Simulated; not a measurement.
The structure below was handed to an optimiser as a first guess. BHN (intended: SMILES B=[N]), every atom displaced at random, sigma 0.10 A.

```xyz
3

B      0.0422     0.0107     0.0574
N      1.2435     0.0560     0.0777
H     -1.2858    -0.0667    -0.1351
```
Charge 0, spin multiplicity 2.

Problem. What does the optimisation end at, by frozen-core CCSD(T)/def2-TZVP, unrestricted?

Solution. After 6 energy evaluations the energy has fallen by 18.8 kcal/mol and the intended bonds are there. The end point (C∞v): minimum.

Final geometry:
```xyz
3

B     -0.0475    -0.0023    -0.0038
N      1.2643     0.0608     0.1032
H     -1.2169    -0.0585    -0.0993
```

Another start of this set ends 18.2 kcal/mol lower at this level (bonds 1 B–N, 1 H–N; C∞v). At the end point <S²> of the reference = 0.79. The drop comes mainly from relaxing the compressed B–N bond and the stretched B–H bond of the start. This linear structure has bending modes that are not degenerate, as happens for one component of a Π or Δ state; one real determinant describes such a state only in part. The multiplicity was held at 2; other spin states were not compared, and one may lie lower. Bonds are judged by distance (1.2 times the sum of covalent radii, 1.32 for bridging hydrogen, 1.5 where pieces are held stiffly; atoms across a flat four-ring of two O, N, S or halogen bridges, and doubly bridged s-block atoms, are not joined).
